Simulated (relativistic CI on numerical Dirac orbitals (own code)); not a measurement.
**Electric-dipole lines of Ds107+**

Computed by Dirac-Coulomb-Breit CI, orbitals from a KLI potential per configuration, QED by a radiative potential, unscaled Slater integrals (own radial code, finite nucleus).

CI space (outside the closed core 1s2): 2s, 2p, 3s, 3p, 3d, 4s, 4p, 4d, 4f, 5s, 5p, 5d, 5f, 5g. Levels of other configurations are missing.

```tsv
λ vac (nm)	Lower	Upper	A (s⁻¹)	gf	Branching (%)
0.02989	2p 2P°_1/2 [2]	4d 2D_3/2 [12]	3.66e+15	1.96e-01	74.8
0.03557	2p 2P°_3/2 [3]	5d 2D_5/2 [21]	1.29e+15	1.47e-01	64.6
0.03690	2s 2S_1/2 [1]	3p 2P°_3/2 [6]	1.53e+15	1.25e-01	90.1
0.03724	2p 2P°_1/2 [2]	3d 2D_3/2 [7]	9.35e+15	7.78e-01	84.8
0.03974	2p 2P°_3/2 [3]	4d 2D_5/2 [14]	2.82e+15	4.00e-01	73.7
0.04073	2s 2S_1/2 [1]	3p 2P°_1/2 [5]	5.46e+15	2.72e-01	99.4
0.05297	2p 2P°_3/2 [3]	3d 2D_5/2 [8]	8.55e+15	2.16e+00	97.6
0.05457	2p 2P°_3/2 [3]	3d 2D_3/2 [7]	1.40e+15	2.50e-01	12.7
0.06363	2p 2P°_3/2 [3]	3s 2S_1/2 [4]	2.15e+15	2.61e-01	80.7
0.10215	3p 2P°_3/2 [6]	5d 2D_5/2 [21]	4.75e+14	4.46e-01	23.8
0.10220	3d 2D_3/2 [7]	5f 2F°_5/2 [20]	6.57e+14	6.17e-01	58.5
0.10764	3d 2D_5/2 [8]	5f 2F°_7/2 [23]	6.20e+14	8.62e-01	60.1
0.10921	3p 2P°_1/2 [5]	4d 2D_3/2 [12]	5.66e+14	4.05e-01	11.6
0.11394	2s 2S_1/2 [1]	2p 2P°_3/2 [3]	7.46e+14	5.80e-01	99.4
0.12260	3s 2S_1/2 [4]	4p 2P°_1/2 [10]	6.82e+14	3.07e-01	22.4
0.14615	3p 2P°_3/2 [6]	4d 2D_5/2 [14]	9.33e+14	1.79e+00	24.4
0.14624	3d 2D_3/2 [7]	4f 2F°_5/2 [13]	1.89e+15	3.63e+00	89.1
0.15136	3p 2P°_3/2 [6]	4d 2D_3/2 [12]	1.75e+14	2.41e-01	3.6
0.15634	3d 2D_5/2 [8]	4f 2F°_7/2 [15]	1.86e+15	5.45e+00	95.1
0.15906	3d 2D_5/2 [8]	4f 2F°_5/2 [13]	1.21e+14	2.74e-01	5.7
0.18027	3d 2D_3/2 [7]	4p 2P°_1/2 [10]	2.16e+14	2.11e-01	7.1
0.18082	3p 2P°_3/2 [6]	4s 2S_1/2 [9]	5.72e+14	5.61e-01	34.4
0.24287	4p 2P°_1/2 [10]	5d 2D_3/2 [19]	7.82e+13	2.77e-01	3.1
0.27715	4s 2S_1/2 [9]	5p 2P°_1/2 [17]	1.51e+14	3.47e-01	8.8
0.31404	4p 2P°_3/2 [11]	5d 2D_5/2 [21]	1.88e+14	1.67e+00	9.4
0.31427	4d 2D_3/2 [12]	5f 2F°_5/2 [20]	3.35e+14	2.97e+00	29.8
0.32643	4p 2P°_3/2 [11]	5d 2D_3/2 [19]	3.77e+13	2.41e-01	1.5
0.33298	4f 2F°_5/2 [13]	5g 2G_7/2 [22]	5.77e+14	7.67e+00	93.5
0.33303	4d 2D_5/2 [14]	5f 2F°_7/2 [23]	3.51e+14	4.67e+00	34.1
0.34167	4f 2F°_7/2 [15]	5g 2G_9/2 [24]	5.77e+14	1.01e+01	96.8
0.35400	4d 2D_5/2 [14]	5p 2P°_3/2 [18]	3.91e+13	2.93e-01	5.6
0.38375	3s 2S_1/2 [4]	3p 2P°_3/2 [6]	1.22e+14	1.08e+00	7.2
0.39162	3p 2P°_1/2 [5]	3d 2D_3/2 [7]	8.23e+13	7.56e-01	0.7
0.39504	4d 2D_3/2 [12]	5p 2P°_1/2 [17]	1.02e+14	4.76e-01	5.9
0.39628	4p 2P°_3/2 [11]	5s 2S_1/2 [16]	1.86e+14	8.74e-01	18.9
0.93046	4s 2S_1/2 [9]	4p 2P°_3/2 [11]	2.96e+13	1.53e+00	2.6
0.94702	4p 2P°_1/2 [10]	4d 2D_3/2 [12]	2.49e+13	1.34e+00	0.5
1.8023	3p 2P°_3/2 [6]	3d 2D_5/2 [8]	1.12e+12	3.27e-01	0.0
1.8556	5s 2S_1/2 [16]	5p 2P°_3/2 [18]	9.51e+12	1.96e+00	1.4
1.8864	5p 2P°_1/2 [17]	5d 2D_3/2 [19]	8.60e+12	1.84e+00	0.3
4.2094	4p 2P°_3/2 [11]	4d 2D_5/2 [14]	3.78e+11	6.02e-01	0.0
4.2549	4d 2D_3/2 [12]	4f 2F°_5/2 [13]	2.18e+11	3.55e-01	0.0
8.2041	5p 2P°_3/2 [18]	5d 2D_5/2 [21]	1.40e+11	8.50e-01	0.0
8.2975	5d 2D_3/2 [19]	5f 2F°_5/2 [20]	1.05e+11	6.52e-01	0.0
17.845	5d 2D_5/2 [21]	5f 2F°_7/2 [23]	1.15e+10	4.37e-01	0.0
```

Terms are leading LS components. Brackets give the number of a level in order of energy, since labels repeat. The list gives strong lines, with weight on those to low levels, without lines whose two gauges differ by over a factor of 2.5. Levels whose partners in the same complex of configurations lie outside the list can be far off, and so can their lines. Rates are taken at the computed energies, electric ones in the length gauge.

At this charge energies of transitions that change n are usually good to better than 1 %, and those within a shell (Δn = 0) to a few per cent.

Cost: the run behind this needed 0.57 s (wall time) on one thread (processor not recorded).
